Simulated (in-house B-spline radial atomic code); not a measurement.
# One electron outside the [Rn] 5f14 6d10 7s2 (7p1/2)2 core: Mc

Computed with an all-electron radial atomic-structure program (B-spline basis), no-pair Dirac-Coulomb Hamiltonian, finite nucleus. Rungs: frozen-core Dirac-Hartree-Fock (DHF); Brueckner orbitals from the second-order correlation potential; the same with the Coulomb interaction screened by the core and the hole-particle interaction summed; Breit and QED terms from differences of relaxed Dirac-Fock atoms, where computed. Partial waves beyond l = 6 are extrapolated. The tables show a selection of states; those near core-excited levels, with erratic corrections or far from their DHF start are never shown.

The shells are closed in jj coupling only; the real ground state mixes other jj configurations.

The configuration is carried over from the isoelectronic series.

Command:
```bash
python run_mb.py task.json out
```
Settings (nuclear radius in fm, box in bohr, cutoff in hartree; a minus after a letter marks j = l - 1/2):
```
basis_form          2
Z                   115
core_configuration  [Rn] 5f14 6d10 7s2 7p-2
rms_radius          6.10357
mass_number         290
speed_of_light      137.036
box_radius          166.387
lmax                6
intervals           71
virtual_cutoff      26450.0
```

Run time, properties included: 8 min on 1 thread of Arm Neoverse V1, with other jobs on the host.

Removal energies (cm⁻¹):

```csv
state,DHF,second order,screened,Breit + QED,final
7p3/2,37623,46971,45835,93.4,45929
8s1/2,24234,27069,26589,-40.7,26548
8p1/2,17113,18174,18081,-26.5,18055
8p3/2,13529,14583,14459,5.03,14464
7d3/2,12431,13523,13418,9.41,13428
7d5/2,12110,13032,12926,4.15,12930
9s1/2,11015,11720,11602,-13,11589
9p1/2,8613,8942,8915,-9.74,8905
9p3/2,7313,7682,7637,-,-
8d3/2,6971,7399,7360,4.48,7365
8d5/2,6808,7183,7140,2.12,7142
6f5/2,6866,?,?,?,?
6f7/2,6864,6948,6942,-,-
10s1/2,6323,6607,6558,-,-
10p1/2,5224,5372,5358,-,-
9d3/2,4448,4657,4638,-,-
9d5/2,4359,4547,4524,-,-
7f5/2,4396,4446,4442,-,-
7f7/2,4394,4443,4441,-,-
8f5/2,3053,3084,3081,-,-
8f7/2,3051,?,?,?,?
```

**Question.** What does correlation do to 6f5/2?

**Answer.** It adds 84.55 cm⁻¹ to the removal energy in second order and 76.95 cm⁻¹ with screening, giving 6943 cm⁻¹ before Breit and QED terms, which weren't computed for this state.

**Question.** What does correlation do to 8f7/2?

**Answer.** It adds 30.51 cm⁻¹ to the removal energy in second order and 29.04 cm⁻¹ with screening, giving 3080 cm⁻¹ before Breit and QED terms, which weren't computed for this state.

Electric-dipole lines from 7p3/2 (reduced matrix elements in atomic units, length form, static core polarisation, sign of DHF taken positive):

```tsv
upper	DHF	+ core polarisation	+ Brueckner	λ (nm)	A (s⁻¹)
8s1/2	4.408	4.039	3.505	515.98	9.06e+07
7d3/2	1.615	1.484	1.33	307.68	3.08e+07
7d5/2	4.533	4.203	3.715	303.04	1.67e+08
```

**Question.** What radiative lifetime does 7d3/2 get from its electric-dipole decays?

**Answer.** The rates to lower computed states sum to 3.56e+07 s⁻¹, a lifetime of 28.1 ns.

Magnetic hyperfine constants per unit nuclear g factor (MHz, nucleus as a uniformly magnetised ball; they apply to isotopes with nuclear spin):

```json
{"state": "7p3/2", "DHF": "887.5", "+ core polarisation": "-4323", "+ Brueckner": "-4795"}
{"state": "8s1/2", "DHF": "11510", "+ core polarisation": "14340", "+ Brueckner": "18910"}
{"state": "8p1/2", "DHF": "2514", "+ core polarisation": "3321", "+ Brueckner": "4227"}
{"state": "8p3/2", "DHF": "118.7", "+ core polarisation": "-352.9", "+ Brueckner": "-258.6"}
{"state": "9s1/2", "DHF": "3520", "+ core polarisation": "4350", "+ Brueckner": "5094"}
{"state": "9p1/2", "DHF": "928.5", "+ core polarisation": "1213", "+ Brueckner": "1450"}
```

**Question.** What is the static scalar polarisability of 7p3/2?

**Answer.** 70.06 bohr³: 16.45 from the core and 53.62 from the valence electron, Pauli blocking included.
